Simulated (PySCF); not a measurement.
Cartesian coordinates (Å):
```xyz
13

Fe    -0.0012    -0.0002    -0.0045
O      2.6023     1.4762    -0.4028
C      1.6329     0.9265    -0.2547
O      1.3173    -2.5662    -0.8956
C      0.8264    -1.6108    -0.5638
O     -2.6046    -1.4768     0.3947
C     -1.6353    -0.9269     0.2459
O      0.7734    -0.5945     2.8528
C      0.4849    -0.3731     1.7889
O     -0.7757     0.5936    -2.8619
C     -0.4874     0.3726    -1.7980
O     -1.3198     2.5660     0.8861
C     -0.8289     1.6104     0.5546
```
Charge +2, spin multiplicity 1.

### Question
Give the coordination number, total energy, charge on the central atom (Mulliken), HOMO–LUMO gap and HOMO at the level PySCF with B3LYP-D3(BJ)/def2-TZVP // r2SCAN-D4/def2-SVP.

### Answer

- coordination number = 6
- total energy = -52882.71 eV
- charge on the central atom (Mulliken) = 0.03 e
- HOMO–LUMO gap = 7.35 eV
- HOMO = -19.52 eV
